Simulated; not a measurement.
Values are calculated unless marked as measured or tabulated.
Kinetic energies: the exact non-interacting value of the Kohn-Sham orbitals and orbital-free approximations, in hartree. Species: Cm+ [Rn] 5f7 7s2; Yb2+ [Xe] 4f14; O6+ [He]. Code: a radial shooting solver on a logarithmic mesh with Libxc functionals. Model: non-relativistic Kohn-Sham, exchange-only B88, spin-polarised, spherical densities, point nucleus. Every spin shell is full or empty, so the densities are truly spherical. Functionals are evaluated on that one density, not self-consistently.

| functional | Cm+ | Yb2+ | O6+ |
|---|---|---|---|
| exact | 28392.7 | 13391.7 | 59.0782 |
| Thomas-Fermi | 27161 | 12737 | 53.898 |
| von Weizsacker | 9452.4 | 4966.1 | 59.078 |
| TF + vW | 36613 | 17703 | 112.98 |
| TF + vW/9 | 28211 | 13288 | 60.463 |
| TF + vW/5 | 29052 | 13730 | 65.714 |
| LC94 | 28405 | 13385 | 60.184 |
| APBEK | 28410 | 13389 | 60.102 |
| Perdew 92 | 28213 | 13290 | 60.476 |
| Thakkar | 28161 | 13284 | 60.313 |
| Pearson | 28173 | 13265 | 57.497 |
| PG1 | 31679 | 15135 | 91.360 |
| DePristo-Kress | 28339 | 13357 | 60.531 |
| Ernzerhof | 28265 | 13319 | 62.715 |

Run times: 3 timed runs behind this took 0.07 to 0.38 s of wall time each, on one thread (processor not recorded).
